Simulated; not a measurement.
Input:
A basis named .json is the Basis Set Exchange file of that set.

Input:
```yaml
crystal:
  periodic: [false, false, false]
  atoms:
    - {symbol: Si, position_ang: [-0.97543268, 0.10959893, 0.19520595]}
    - {symbol: P, position_ang: [1.13449721, -0.18862683, -0.28607200]}
    - {symbol: H, position_ang: [-1.82183741, -0.82343493, -0.62787256]}
    - {symbol: H, position_ang: [-1.62420637, 1.45445963, -0.06147326]}
    - {symbol: H, position_ang: [-1.47167320, -0.15189419, 1.60261794]}
    - {symbol: H, position_ang: [1.55631634, 0.81588701, 0.64492459]}
basis:
  gaussian:
    orbitals: cc-pwCVTZ.json
total_charge: -1
magnetization: {spin_polarized: false}
correlation: {method: ccsd_t, electrons: outside_noble_gas}
```

What final total energy does it print?

-632.38711 Eh (CCSD(T)/cc-pwCVTZ).

It need not be the lowest isomer of its formula. Whether it binds its extra electron was not tested at this geometry.
